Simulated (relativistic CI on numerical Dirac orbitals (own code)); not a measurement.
# Level scheme of At⁷⁵⁺

These numbers are calculated, not measured: Dirac-Coulomb-Breit CI, KLI orbitals optimised for each configuration, a model potential for QED, unscaled Slater integrals (own radial code, finite nucleus).

CI space (outside the closed core 1s2): 2s2 2p6, 2s2 2p5 3s, 2s2 2p5 3p, 2s2 2p5 3d, 2s 2p6 3s, 2s 2p6 3p, 2s 2p6 3d, 2s2 2p5 4s, 2s2 2p5 4p, 2s2 2p5 4d, 2s2 2p5 4f, 2s2 2p4 3s2, 2s2 2p4 3s 3p, 2s2 2p4 3s 3d, 2s2 2p4 3p2, 2s 2p6 4s. Levels of other configurations are missing.

| No. | Configuration | Term | J | E (Ry) | % | Landé g | Lifetime (s) | jj configuration (%) |
| --- | --- | --- | --- | --- | --- | --- | --- | --- |
| 1 | 2s2 2p6 | 1S | 0 | 0.00 | 100 |  |  | closed (100) |
| 2 | 2s2 2p5 3s | 3P° | 2 | 808.95 | 100 | 1.459 | 6.36e-11 | 2p3/2^3 3s (100) |
| 3 | 2s2 2p5 3s | 1P° | 1 | 809.72 | 66 | 1.115 | 3.20e-15 | 2p3/2^3 3s (100) |
| 4 | 2s2 2p5 3p | 3P | 1 | 822.73 | 50 | 1.460 | 5.33e-12 | 2p3/2^3 3p1/2 (100) |
| 5 | 2s2 2p5 3p | 3D | 2 | 822.80 | 50 | 1.124 | 4.46e-13 | 2p3/2^3 3p1/2 (100) |
| 6 | 2s2 2p5 3p | 3D | 3 | 876.92 | 100 | 1.300 | 1.57e-13 | 2p3/2^3 3p3/2 (100) |
| 7 | 2s2 2p5 3p | 1P | 1 | 876.98 | 56 | 1.292 | 1.62e-13 | 2p3/2^3 3p3/2 (100) |
| 8 | 2s2 2p5 3p | 3P | 2 | 878.11 | 67 | 1.300 | 1.13e-13 | 2p3/2^3 3p3/2 (100) |
| 9 | 2s2 2p5 3p | 1S | 0 | 883.28 | 64 |  | 1.20e-13 | 2p3/2^3 3p3/2 (100) |
| 10 | 2s2 2p5 3d | 3P° | 0 | 890.91 | 100 |  | 2.21e-13 | 2p3/2^3 3d3/2 (100) |
| 11 | 2s2 2p5 3d | 3F° | 3 | 891.69 | 54 | 1.034 | 2.14e-13 | 2p3/2^3 3d3/2 (100) |
| 12 | 2s2 2p5 3d | 3P° | 1 | 891.78 | 62 | 1.101 | 4.04e-15 | 2p3/2^3 3d3/2 (99) |
| 13 | 2s2 2p5 3d | 3D° | 2 | 892.50 | 54 | 1.040 | 2.06e-13 | 2p3/2^3 3d3/2 (100) |
| 14 | 2s2 2p5 3d | 3F° | 4 | 903.49 | 100 | 1.221 | 2.99e-12 | 2p3/2^3 3d5/2 (100) |
| 15 | 2s2 2p5 3d | 1D° | 2 | 904.17 | 48 | 1.185 | 1.34e-12 | 2p3/2^3 3d5/2 (100) |
| 16 | 2s2 2p5 3d | 3D° | 3 | 905.03 | 71 | 1.212 | 2.77e-12 | 2p3/2^3 3d5/2 (100) |
| 17 | 2s2 2p5 3d | 1P° | 1 | 907.49 | 63 | 1.037 | 1.97e-16 | 2p3/2^3 3d5/2 (99) |
| 18 | 2s2 2p5 3s | 3P° | 0 | 1004.43 | 100 |  | 4.70e-12 | 2p1/2 2p3/2^4 3s (100) |
| 19 | 2s2 2p5 3s | 3P° | 1 | 1004.68 | 66 | 1.285 | 1.23e-14 | 2p1/2 2p3/2^4 3s (100) |
| 20 | 2s2 2p5 3p | 3D | 1 | 1017.67 | 74 | 0.619 | 4.07e-12 | 2p1/2 2p3/2^4 3p1/2 (100) |
| 21 | 2s2 2p5 3p | 3P | 0 | 1022.24 | 64 |  | 1.10e-12 | 2p1/2 2p3/2^4 3p1/2 (100) |
| 22 | 2s 2p6 3s | 3S | 1 | 1048.88 | 99 | 1.950 | 1.14e-14 | 2s 3s (99) |
| 23 | 2s 2p6 3s | 1S | 0 | 1052.26 | 100 |  | 1.21e-14 | 2s 3s (100) |
| 24 | 2s 2p6 3p | 3P° | 1 | 1062.99 | 67 | 1.287 | 9.90e-16 | 2s 3p1/2 (100) |
| 25 | 2s 2p6 3p | 3P° | 0 | 1063.08 | 100 |  | 1.14e-14 | 2s 3p1/2 (100) |
| 26 | 2s2 2p5 3p | 3D | 2 | 1072.77 | 50 | 1.135 | 1.07e-13 | 2p1/2 2p3/2^4 3p3/2 (100) |
| 27 | 2s2 2p5 3p | 3P | 1 | 1072.89 | 50 | 1.494 | 1.31e-13 | 2p1/2 2p3/2^4 3p3/2 (99) |
| 28 | 2s2 2p5 3d | 3F° | 2 | 1087.19 | 74 | 0.735 | 2.01e-13 | 2p1/2 2p3/2^4 3d3/2 (100) |
| 29 | 2s2 2p5 3d | 3D° | 1 | 1089.16 | 49 | 0.827 | 3.20e-16 | 2p1/2 2p3/2^4 3d3/2 (100) |
| 30 | 2s2 2p5 3d | 3P° | 2 | 1099.61 | 47 | 1.278 | 9.77e-13 | 2p1/2 2p3/2^4 3d5/2 (100) |
| 31 | 2s2 2p5 3d | 3F° | 3 | 1099.87 | 44 | 1.085 | 1.91e-12 | 2p1/2 2p3/2^4 3d5/2 (100) |
| 32 | 2s 2p6 3p | 3P° | 2 | 1117.51 | 100 | 1.469 | 1.05e-14 | 2s 3p3/2 (100) |
| 33 | 2s 2p6 3p | 1P° | 1 | 1118.06 | 67 | 1.156 | 1.18e-15 | 2s 3p3/2 (100) |
| 34 | 2s 2p6 3d | 3D | 1 | 1131.88 | 100 | 0.491 | 1.20e-14 | 2s 3d3/2 (100) |
| 35 | 2s 2p6 3d | 3D | 2 | 1132.29 | 66 | 1.079 | 9.42e-15 | 2s 3d3/2 (99) |
| 36 | 2s 2p6 3d | 3D | 3 | 1143.94 | 100 | 1.307 | 1.17e-14 | 2s 3d5/2 (100) |
| 37 | 2s 2p6 3d | 1D | 2 | 1145.25 | 66 | 1.046 | 8.98e-15 | 2s 3d5/2 (99) |
| 38 | 2s2 2p5 4s | 3P° | 2 | 1151.74 | 100 | 1.462 | 7.25e-15 | 2p3/2^3 4s (100) |
| 39 | 2s2 2p5 4s | 1P° | 1 | 1151.99 | 67 | 1.111 | 4.06e-15 | 2p3/2^3 4s (100) |
| 40 | 2s2 2p5 4p | 3P | 1 | 1157.38 | 50 | 1.455 | 5.89e-15 | 2p3/2^3 4p1/2 (100) |
| 41 | 2s2 2p5 4p | 3D | 2 | 1157.41 | 50 | 1.127 | 5.87e-15 | 2p3/2^3 4p1/2 (100) |
| 42 | 2s2 2p5 4p | 3D | 3 | 1179.65 | 100 | 1.305 | 1.15e-14 | 2p3/2^3 4p3/2 (100) |
| 43 | 2s2 2p5 4p | 1P | 1 | 1179.68 | 56 | 1.296 | 1.13e-14 | 2p3/2^3 4p3/2 (100) |
| 44 | 2s2 2p5 4p | 3P | 2 | 1180.09 | 67 | 1.305 | 1.14e-14 | 2p3/2^3 4p3/2 (100) |
| 45 | 2s2 2p5 4p | 1S | 0 | 1181.83 | 66 |  | 1.16e-14 | 2p3/2^3 4p3/2 (100) |

Energies count from the lowest computed level; ° marks odd parity; lifetimes are radiative, by E1, M1, E2, M2 decay to levels of this space only. Filled j subshells are mostly left out of the jj labels.

The mean weight of the leading LS term, summed over parents, in these 45 levels is 72 %, and that of the leading jj configuration (from the same eigenvectors) 100 %, so jj coupling describes them better and the LS labels are nominal.

At this charge energies of transitions that change n are usually good to better than 1 %, and those within a shell (Δn = 0) to a few per cent.

LS names give the leading component of a level, which can be under half, so a name can repeat, a term be missing and a line seem to break the LS rules.

Run time: the calculation behind this took 0.42 s of wall time on one thread (processor not recorded).
